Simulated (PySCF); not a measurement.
Isomers of C4H5F3, one GFN2-xTB conformer each. Single-point energies are computed at PBE0/pcSseg-1 (PySCF, gas phase, no added dispersion term), electronic only.

Question: Rank them by PBE0/pcSseg-1 energy, lowest first (kJ/mol).
A. `[CH2:1]=[C:2]([F:3])[C@@H:4]([F:5])[CH2:6][F:7]` with C1–C2–C4–F5 -3°, C2–C4–C6–F7 160°
B. `[CH2:1]=[CH:2][CH2:3][C:4]([F:5])([F:6])[F:7]` with C1–C2–C3–C4 123°
C. `C1(CC1)C(F)(F)F`
D. `C=C(C)C(F)(F)F`
E. `FC(F)(F)/C=C\C`

Answer: D (0.0), B (4.9), E (8.3), C (8.3), A (96.6).

As drawn, the lowest has two fluorines on one carbon, which the highest lacks. Neighbours about 10 kJ/mol apart or less (C=C(C)C(F)(F)F and C=CCC(F)(F)F; C=CCC(F)(F)F and C/C=C\C(F)(F)F; C/C=C\C(F)(F)F and FC(F)(F)C1CC1) can change places with a better method, another conformer or zero-point energy. GFN2-xTB itself gives, in the same order: 14.5, 23.9, 17.1, 0.0, 62.9. GFN2-xTB puts FC(F)(F)C1CC1 lowest instead; measured from each level's own lowest isomer, the values differ by up to 33.7 kJ/mol (C=C(F)[C@@H](F)CF: 62.9 against 96.6).

Question: Which frontier levels, dipoles and rotational constants go with these structures?

Answer: 
| SMILES | HOMO (eV, PBE0/pcSseg-1) | LUMO (eV) | dipole (D) | A, B, C (MHz) |
| --- | --- | --- | --- | --- |
| C=C(C)C(F)(F)F | -8.29 | -0.51 | 2.48 | 3574, 2472, 1983 |
| C=CCC(F)(F)F | -8.11 | -0.11 | 2.31 | 5005, 1669, 1649 |
| C/C=C\C(F)(F)F | -8.24 | -0.63 | 2.83 | 4597, 1939, 1806 |
| FC(F)(F)C1CC1 | -9.27 | 1.31 | 2.60 | 4478, 2136, 2013 |
| C=C(F)[C@@H](F)CF | -7.99 | -0.08 | 1.56 | 4126, 1818, 1360 |

Timing: 5 timed runs behind this (PBE0/pcSseg-1 NMR shielding; inputs of 12 atoms) took 11 to 38 s of wall time each (median 13 s), on one thread of AMD EPYC or Arm Neoverse V2 (where recorded). Some hosts were shared, so the times are rough.
